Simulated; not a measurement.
The seaborgium ion Sg2+ inside a hard spherical wall (all orbitals vanish at R), configuration held at [Rn] 5f14 6d3 7s1 and not refilled when levels cross. All-electron calculation, scalar-relativistic Kohn-Sham, PBE, spin-polarised, spherical densities, point nucleus; open shells are filled with parallel spins first (spin-orbit coupling, left out, can overturn this in heavy ions). Program: a radial shooting solver on a logarithmic mesh with Libxc functionals. Eigenvalues in eV for spin up, with the zero of energy where the potential of the charges vanishes at infinity; a dash marks a level that is unbound or too diffuse for the functional's potential to be trusted. A positive occupied level is held by the wall or, in an anion where self-interaction has pushed it up, behind a barrier. The pressure on the wall is -dE/dV.

R (bohr)  E (hartree)  kinetic (hartree)    e(6p)    e(5f)    e(7s)    e(6d)  e(7p, empty)  e(7d, empty)  pressure (GPa)
free      -40533.3878          51908.376  -58.849  -47.854  -22.817  -21.127       -13.770             -               0
20        -40533.3878          51908.376  -58.849  -47.854  -22.817  -21.127       -13.770             -        < 0.0001
15        -40533.3878          51908.376  -58.849  -47.854  -22.817  -21.127       -13.770             -        < 0.0001
12        -40533.3878          51908.376  -58.849  -47.854  -22.817  -21.127       -13.770        -6.746        < 0.0001
10        -40533.3878          51908.376  -58.849  -47.854  -22.817  -21.127       -13.767        -6.605        < 0.0001
7         -40533.3871          51908.387  -58.816  -47.820  -22.786  -21.098       -13.555        -4.783          0.0734
3.5       -40532.8342          51911.657  -54.056  -42.369  -13.171  -15.212         5.913        34.086             197
3         -40531.9330          51916.224  -49.820  -37.506   -1.195   -8.787        25.427        62.933             762
2.5       -40529.1417          51929.595  -39.877  -26.996   28.742    6.608        68.964        120.79            3630

Timing: 9 timed runs behind this took 0.33 to 0.37 s of wall time each (median 0.35 s), on one thread (processor not recorded).
